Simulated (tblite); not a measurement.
Method: GFN2-xTB as coded in tblite; computed harmonic values from a numerical Hessian at the method's own geometry, unscaled. Against measured fundamentals such values can be off by several per cent, at times by over 20. Modes of hydrogen on phosphorus and silicon can be 10 to 20 % off. One conformer each. Thermal functions are those of the rigid rotor and harmonic oscillator, without mixing of conformers.

**Question.** Order these by their ideal-gas entropy at 500 K and 1 bar, highest first (cal/(mol K)).
A. `CN1CCN1C`
B. `OC[n+]1ccsc1`
C. `CC(C)/C(F)=P\CO`
D. `COC1=C(C)[P@@H](=O)C=C1[SiH3]`
E. `NC(=O)[C@H]1CC[Si]1(N)N`
F. `C#CCn1nnc(C)c1C`
G. `Cc1cnc(C2CC2)nn1`

**Answer.** D (140.8), E (135.4), F (127.0), C (124.7), G (120.0), B (100.0), A (96.0).

```tsv
SMILES	atoms	mass (u)	symmetry number	modes under 300 cm⁻¹	ZPE (kcal/mol)	S translation (cal/(mol K))	S rotation	S vibration	S	Cp
COC1=C(C)[P@@H](=O)C=C1[SiH3]	21	174.03	1	11	94.3	44.0	32.3	64.6	140.8	68.6
NC(=O)[C@H]1CC[Si]1(N)N	20	145.07	1	10	99.7	43.4	30.9	61.0	135.4	63.9
C#CCn1nnc(C)c1C	19	135.08	1	9	93.0	43.2	31.0	52.8	127.0	57.6
CC(C)/C(F)=P\CO	18	136.05	1	9	89.7	43.2	30.7	50.8	124.7	54.5
Cc1cnc(C2CC2)nn1	19	135.08	1	6	94.2	43.2	30.7	46.1	120.0	56.3
OC[n+]1ccsc1	13	116.02	1	3	60.6	42.8	29.3	28.0	100.0	40.4
CN1CCN1C	16	86.08	2	5	87.8	41.9	26.5	27.6	96.0	42.0
```

Entropies and Cp are for 500 K and 1 bar.

Timing: of two of the runs behind this (GFN2-xTB harmonic vibrations; inputs of 13 to 20 atoms), the shorter took 0.57 s of wall time and the longer 1.4 s, on one thread of Arm Neoverse N1 or Intel Xeon Platinum 8259CL. The hosts were shared with other jobs.
